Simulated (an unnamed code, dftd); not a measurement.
Reaction: BNH3 (SMILES [BH]N, doublet) → BNH3 (SMILES [NH]B, doublet)
Each species at its own B3LYP-D3(BJ)/def2-TZVP minimum (unnamed code).

Quantity: isomerisation energy (enthalpy at 298 K, B3LYP-D3(BJ) rigid-rotor harmonic-oscillator terms), in kcal/mol. Radicals and triplets start from unrestricted determinants; spin-orbit coupling is neglected. CBS(X,Y): correlation extrapolated as X^-3, Hartree-Fock from the larger set. A bracket is a step between two methods taken in the basis named. Functionals run without relativity, which enters their misses. Double hybrids freeze cores in their MP2 part. '+ core + X2C': CCSD(T) terms for core correlation (cc-pwCVTZ) and scalar relativity (cc-pVTZ-DK).

Compared with CCSD(T)/CBS(cc-pVTZ,cc-pVQZ) + [CCSDT(Q) - CCSD(T)]/cc-pVTZ + [CCSDTQ - CCSDT(Q)]/cc-pVDZ + core + X2C (unnamed code): 7.2 kcal/mol.

Task: Rank these levels by how close they come to it, closest first: B2PLYP-D4/def2-TZVPD (unnamed code + dftd4); PBE/def2-TZVPD (unnamed code); B3LYP-D4/def2-TZVPD (unnamed code + dftd4); r2SCAN/def2-TZVPD (unnamed code).

Result: B2PLYP-D4/def2-TZVPD (6.1 kcal/mol, difference -1.1), r2SCAN/def2-TZVPD (5.0 kcal/mol, difference -2.2), PBE/def2-TZVPD (4.5 kcal/mol, difference -2.7), B3LYP-D4/def2-TZVPD (3.8 kcal/mol, difference -3.4)
